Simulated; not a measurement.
def2 core potentials replace the inner electrons of Sn.

Cartesian coordinates (Å):
```xyz
55

Sn     1.4944     0.1993    -0.0595
O      0.1459     1.8557    -0.2195
Sn    -1.9150     2.0361     0.2636
O     -2.6929     0.0562     0.1292
Sn    -1.7883    -1.8640     0.3174
O      0.2519    -1.5502    -0.1706
O      0.9699     0.1466    -2.1340
Sn     0.0577     2.0606    -2.3422
O     -1.9937     1.7401    -1.8539
Sn    -3.2282     0.0098    -1.9441
O     -1.8833    -1.6330    -1.8099
Sn     0.1890    -1.8286    -2.2811
O      3.0948     1.6499    -0.6331
O      2.1077     2.8861    -2.2828
C      3.0621     2.5495    -1.5209
H      4.0096     3.1325    -1.6560
O     -0.3705     4.2113    -2.0229
O     -1.6564     4.1991    -0.1319
C     -1.0322     4.7481    -1.0872
H     -1.0734     5.8676    -1.1074
O     -4.0212     2.7069     0.1755
O     -4.9071     1.3697    -1.4530
C     -4.9418     2.2937    -0.5893
H     -5.9255     2.8194    -0.4848
O     -4.8172    -1.4403    -1.4186
O     -3.8469    -2.6750     0.2422
C     -4.7917    -2.3431    -0.5320
H     -5.7386    -2.9301    -0.4149
O     -1.3854    -4.0157    -0.0153
O     -0.0961    -3.9948    -1.9032
C     -0.7247    -4.5486    -0.9550
H     -0.6949    -5.6686    -0.9462
O      2.2909    -2.5171    -2.1745
O      3.1756    -1.2002    -0.5298
C      3.2081    -2.1212    -1.3961
H      4.1841    -2.6638    -1.4920
H     -1.8313     2.2390     1.9690
H     -1.7078    -2.0217     2.0274
H     -0.0389     2.2017    -4.0516
H     -3.6346    -0.0234    -3.6131
H      0.1194    -2.0327    -3.9851
C      1.9669     0.2174     2.0533
C      3.4201     0.5974     2.3707
C      3.5360     0.2035     3.8556
C      2.6860    -1.0881     4.0002
C      1.7806    -1.1523     2.7330
H      1.2714     0.9746     2.4773
H      4.1115    -0.0139     1.7520
H      3.6510     1.6615     2.1685
H      3.1074     1.0135     4.4822
H      4.5870     0.0674     4.1804
H      2.0842    -1.0690     4.9305
H      3.3293    -1.9889     4.0608
H      0.7189    -1.3691     2.9646
H      2.1251    -1.9616     2.0574
```
Charge 0, spin multiplicity 1.

Question: What is the computed HOMO, dipole moment, HOMO–LUMO gap, total energy and LUMO (PBE0-D3(BJ)/def2-SVP // PBE-D3(BJ)/def2-SVP run with an electronic-structure code)?

Answer: 
```yaml
HOMO: -7.67 eV
dipole_moment: 1.55 D
HOMO–LUMO gap: 5.96 eV
total_energy: -3068.4391 Ha
LUMO: -1.70 eV
```
